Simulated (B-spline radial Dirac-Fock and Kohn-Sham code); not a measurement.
The computed values come from a radial B-spline solver: Dirac-Fock energy differences between relaxed states, corrected for Breit and QED terms. Free neutral atoms.

**Question.** Order these X-ray lines by photon energy, lowest first.
A. Cf Mβ
B. I Lβ15
C. Hg Mα1
D. In Lγ3
E. Am Mα1
F. Cm Mζ1

**Answer.** C (2198.2 eV), F (2798.6 eV), E (3444.8 eV), A (3947.9 eV), D (4162.3 eV), B (4507.9 eV).
